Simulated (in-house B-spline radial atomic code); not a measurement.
A run on neutral copper (an excited or competing configuration) that did not converge. Method: non-relativistic B97-1, spin-polarised, spherical fractional occupations, exact exchange averaged over the configuration, point nucleus; computed with a B-spline radial code for spherical atoms.

Command:
```bash
python run_scf.py task.json out
```
Settings:
```
Z                29
configuration    [Ne] 3s2 3p5 3d10 4s1 5f1
hamiltonian      nr
method           b97_1
spin_polarised   True
exact_exchange   averaged over the configuration
```

First and last ten iterations of the last attempt (damped for 15 steps, keeping 80 % of the old Fock matrix, then DIIS):
```
 iter        energy (Eh)    residual
    1       -1636.406350    3.83e-01
    2       -1635.964302    2.40e-01
    3       -1637.110710    1.22e-01
    4       -1637.451811    5.75e-02
    5       -1637.533621    3.45e-02
    6       -1637.550974    2.40e-02
    7       -1637.554776    1.73e-02
    8       -1637.555757    1.28e-02
    9       -1637.556138    9.54e-03
   10       -1637.556288    7.20e-03
  111       -1637.556548    9.11e-05
  112       -1637.556546    1.24e-04
  113       -1637.556550    5.68e-05
  114       -1637.556549    5.71e-05
  115       -1637.556550    2.19e-04
  116       -1637.556545    3.76e-04
  117       -1637.556548    7.73e-05
  118       -1637.556549    5.95e-05
  119       -1637.556547    3.31e-04
  120       -1637.556549    2.50e-04
 not converged after 120 iterations
```

The smallest residual met was 1.5e-05; the threshold is about 3e-07. Over the last five steps the energy moves by less than 8e-06 hartree, but the orbitals didn't meet the threshold. Cost of the run: 2.3 s on 1 thread of Intel(R) Xeon(R) 6975P-C, with other jobs on the host.
